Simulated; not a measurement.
Ra12+, 76 electrons, occupied as [Xe] 4f14 5d8.

Method: Dirac Kohn-Sham, PBE, spin-unpolarised, spherical densities, finite nucleus; open shells fill j = l - 1/2 first; Fermi nuclear charge, rms radius 5.7211 fm; computed with a radial shooting solver on a logarithmic mesh with Libxc functionals.

Energy parts (Ry):
part                        energy
total                  -49996.9334
kinetic                 59834.1175
electron-nucleus      -126762.2444
Hartree                 17800.9998
exchange-correlation     -869.8064

Orbitals (lengths in bohr, moments of r in powers of bohr; <r^-3> diverges for s and p1/2; r(max) is where P^2 peaks):
orbital,occ.,eigenvalue (Ry),r(max),<1/r>,<r^2>,<r^-3>
1s1/2,2,-7650.669,0.008784,113.4,0.0002965,-
2s1/2,2,-1416.132,0.05190,28.42,0.004399,-
2p1/2,2,-1365.084,0.03743,28.39,0.003056,-
2p3/2,4,-1139.059,0.04586,21.65,0.004226,30090
3s1/2,2,-361.6292,0.1462,10.39,0.02844,-
3p1/2,2,-338.2266,0.1356,10.30,0.02564,-
3p3/2,4,-286.7652,0.1525,8.525,0.03184,7322
3d3/2,4,-248.7237,0.1177,8.427,0.02403,1296
3d5/2,6,-238.0480,0.1222,8.053,0.02569,1023
4s1/2,2,-99.04052,0.3264,4.442,0.1334,-
4p1/2,2,-88.59821,0.3228,4.335,0.1337,-
4p3/2,4,-75.47468,0.3559,3.724,0.1624,1884
4d3/2,4,-58.56516,0.3447,3.539,0.1640,309.3
4d5/2,6,-56.12275,0.3544,3.408,0.1734,237.9
4f5/2,6,-33.98653,0.3054,3.122,0.1729,56.70
4f7/2,8,-33.37666,0.3097,3.073,0.1778,53.36
5s1/2,2,-31.01965,0.6865,1.954,0.5843,-
5p1/2,2,-27.06904,0.7092,1.848,0.6379,-
5p3/2,4,-24.04904,0.7784,1.634,0.7651,435.5
5d3/2,4,-18.13254,0.8465,1.438,0.9532,60.41
5d5/2,4,-17.66041,0.8684,1.396,1.000,46.44
6s1/2,0,-13.69961,1.376,0.9604,2.207,-
6p1/2,0,-12.25946,1.462,0.8997,2.496,-
6p3/2,0,-11.38815,1.582,0.8260,2.870,129.3

The highest occupied level is 5d5/2 at -240.28 eV. The density falls to 0.001 e/bohr^3 at r = 2.17 bohr. Summed over all electrons, <r^2> = 19.18 bohr^2, which gives a Langevin (diamagnetic) susceptibility term of -15.2 x 10^-6 cm^3/mol. The electron density at the nucleus is 4.433e+06 e/bohr^3.

Run time: the calculation behind this took 0.24 s of wall time on one thread (processor not recorded).
